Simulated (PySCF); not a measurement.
**Finite-field polarisability of Ba²⁺ (barium, charge +2)**

[Xe], closed-shell 1S. Calculation: PySCF 2.14, in def2-QZVPPD with the def2 core potential (46 electrons); a scalar-relativistic core potential. Frozen: nothing. Energy changes in a uniform field (μhartree):

```json
{"axis": "x", "F (au)": "0.0044", "HF": "-100.750", "MP2": "-101.063", "CCSD": "-100.864", "CCSD(T)": "-100.931"}
{"axis": "x", "F (au)": "0.0088", "HF": "-403.037", "MP2": "-404.291", "CCSD": "-403.497", "CCSD(T)": "-403.765"}
```

(1) Derive α along x at CCSD(T) from the two fields.

(2) And the mean polarisability at each level?

## Answers

(1) With ΔE = −αF²/2 − γF⁴/24, α = −(16 ΔE(F) − ΔE(2F))/(6F²) = 10.43 bohr³.

(2) HF 10.41, MP2 10.44, CCSD 10.42, CCSD(T) 10.43 bohr³.
